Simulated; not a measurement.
Reaction (ligand exchange at a Zn–C bond): `FC[CH2][ZnH]` + `[OH][GeH3]` → `[ZnH][O][GeH3]` + `CCF`

Isolated molecules relaxed with PBE0-D4/def2-TZVP; ΔE leaves out vibrations. CBS: MP2 limit from def2 TZ/QZ plus the TZ coupled-cluster correction, frozen cores. DFT in def2-TZVPP. HSE06 is defined as in plane-wave codes. For Ge outer-core shells are correlated without core-valence functions, which leaves a few kJ/mol of doubt a bond. Scalar relativity is left out up to krypton. One conformer a species, not always the lowest.

Q: Is it downhill or uphill in electronic energy at CCSD(T)/CBS, and by how much? (An estimate is asked.)

A: the program gave: Downhill: ΔE = -20.1 kcal/mol.

Q: What do these levels give: r2SCANh-D4, r2SCAN0-D4, HSE06-D4, BLYP, PBE0, r2SCANh, BHLYP, LC-ωPBE, HF/def2-TZVPP, MP2/def2-TZVPP, HF/CBS(def2), MP2/CBS(def2)? (Best estimate.)

A: the program gave: r2SCANh-D4 -19.5, r2SCAN0-D4 -19.5, HSE06-D4 -18.0, BLYP -19.9, PBE0 -18.2, r2SCANh -19.5, BHLYP -21.2, LC-ωPBE -19.2, HF/def2-TZVPP -24.1, MP2/def2-TZVPP -20.2, HF/CBS(def2) -25.0, MP2/CBS(def2) -20.4 kcal/mol.

Largest T1 diagnostic among the species: 0.016.

From BLYP to BHLYP (50 % exact exchange), in def2-TZVPP and without D4, ΔE moves by −1.3 kcal/mol. Leaving LDA and LC-ωPBE aside and taking each functional with its dispersion term where it has one, the values, not all of them listed here, spread over 4.0 kcal/mol, from BHLYP-D4 to revPBE-D4. LDA lies +1.0 kcal/mol from PBE without D4. In def2-TZVPP, CCSD(T) changes the Hartree–Fock value by +4.2 kcal/mol (the triples alone add +0.5 kcal/mol) and MP2 changes it by +3.9 kcal/mol.

Wall-clock times of runs on species here (6 to 9 atoms): revPBE-D4/def2-TZVPP single point (4 runs), 0.35 to 1.6 s each; PBE0-D4/def2-TZVPP single point (4 runs), 0.4 to 2.8 s each; r2SCANh-D4/def2-TZVPP single point (4 runs), 0.7 to 4.1 s each; PBE0-D4/def2-TZVP vibrational analysis (4 runs), 11 to 98 s each. They ran on 2 to 4 threads of various Arm Neoverse and Intel Xeon processors (where recorded). Some hosts were shared, and the program was a development build.
